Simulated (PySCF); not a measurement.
# Correlation energy of U⁷⁵⁺ (uranium, charge +75)

[Ne] 3s2 3p5, 2P determinant. All numbers are calculated (PySCF 2.14, no relativity, point nucleus, in an uncontracted even-tempered set (16 s from 25 bohr⁻², ratio 2.5; 10 p from 33 bohr⁻², ratio 2.5; 4 d from 130 bohr⁻², ratio 2.7; 4 f from 200 bohr⁻², ratio 2.7)). Frozen: 1s2; 15 electrons correlated; the 17 highest virtual orbitals of each spin left out.

```tsv
level	correlation energy (mhartree)
CCSD	-618.90
(T)	-0.61
CCSD(T)	-619.51
```

Diagnostics: T1 = 0.00029, D1 = 0.0014, largest double amplitude 0.017.

A non-relativistic calculation at this Z misses sizeable relativistic shifts. Spin-orbit coupling, absent here, splits the open shell strongly.

Cost of the coupled-cluster step: of the order of 29 core-seconds, for 15 correlated electrons.

At this charge a non-relativistic calculation is a model, useful for the Z dependence of the correlation energy.
